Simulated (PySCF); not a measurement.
Molecule: SMILES FC(F)[SiH](P)P, CH6F2P2Si.

Structure with atom numbers: `[F:1][CH:2]([F:3])[SiH:4]([PH2:5])[PH2:6]` (H(Xn): hydrogen on atom n).

Spin–spin couplings on one PBE0-D3(BJ)/def2-SVP geometry, PySCF 2.14, gas phase, non-relativistic, equivalent pairs averaged (spin–dipole term only in couplings to heteroatoms); isotopes ³¹P, ¹H, ²⁹Si, ¹³C, ¹⁹F; basis pcJ-1.

Problem. How do the couplings (Hz) change with the functional? Times are CPU seconds on 1 thread of an Arm Neoverse V1, shared host.

Solution. 
```
functional  functions  ¹J(P5,H(P5))  ¹J(Si4,H(Si4))  ¹J(C2,H(C2))  ¹J(F1,C2)  ¹J(C2,Si4)  ¹J(Si4,P5)  ²J(F1,F3)  core-s
        HF        234         252.8          -252.2         213.2     -189.7      -127.7       -54.4      532.0      65
       LDA        234         125.0          -178.2         140.7     -341.0       -47.5        95.6      300.2      26
       PBE        234         127.2          -192.0         164.4     -350.2       -60.0        90.4      323.0      44
       KT2        234         169.1          -222.4         176.6     -346.4       -56.7        63.5      298.4      43
      PBE0        234         149.6          -202.2         170.0     -313.7       -72.0        66.4      377.9      75
     B97-2        234         188.1          -210.2         162.6     -307.7       -81.4        31.5      341.5      74
 BHandHLYP        234         197.2          -226.3         190.5     -273.6       -86.5        36.5      429.4      85
 CAM-B3LYP        234         155.2          -209.7         175.3     -303.5       -72.8        66.7      373.6     110
```
